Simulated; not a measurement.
```xyz
21

C    -1.0061    2.8953   -0.0657
C    -0.4776    1.5016   -0.0055
C     0.6985    1.2089    0.7119
C     1.1650   -0.0830    0.7537
C     2.4439   -0.4022    1.5349
F     2.1863   -1.2902    2.4953
F     2.9773    0.6773    2.1076
F     3.3598   -0.9291    0.7220
O     0.6567   -1.1037    0.2070
Ti   -1.0118   -1.3767   -0.9552
O    -1.0122   -1.0726   -2.7368
O    -0.4501   -3.0933   -0.9316
O    -2.6672   -1.5845   -0.2597
O    -1.1272    0.6202   -0.6173
H    -0.3836    3.5998    0.4826
H    -1.0779    3.2006   -1.1122
H    -2.0207    2.9051    0.3397
H     1.2307    1.9931    1.2258
H    -0.8093   -1.7800   -3.3533
H     0.3301   -3.4260   -0.4842
H    -3.0045   -2.4607   -0.0589
```

Total charge 0; spin multiplicity 1.

**Question.** List the CAM-B3LYP/def2-TZVPP orbital energies in eV (the Gaussian-basis code of the program). (Best estimate.)

**Answer.** The program gave: Occupied: -4871.25, -675.06, -674.94, -674.94, -545.72, -523.39, -523.29, -522.26, -522.19, -522.18, -456.27, -456.24, -456.22, -286.15, -282.26, -282.25, -279.43, -279.32, -68.57, -44.39, -44.33, -44.26, -38.69, -36.20, -36.11, -31.86, -31.31, -28.53, -28.32, -28.24, -24.61, -23.34, -22.23, -20.12, -18.88, -18.77, -18.07, -17.31, -16.50, -15.62, -15.46, -15.30, -15.18, -15.15, -14.89, -14.76, -14.42, -14.33, -13.98, -13.68, -13.61, -13.51, -13.24, -12.44, -11.78, -11.61, -11.56, -11.10, -10.79, -10.60, -10.08, -9.96, -9.05. Lowest empty: -1.40, -0.51, -0.33, 0.46, 0.73, 0.79, 1.68, 1.96.
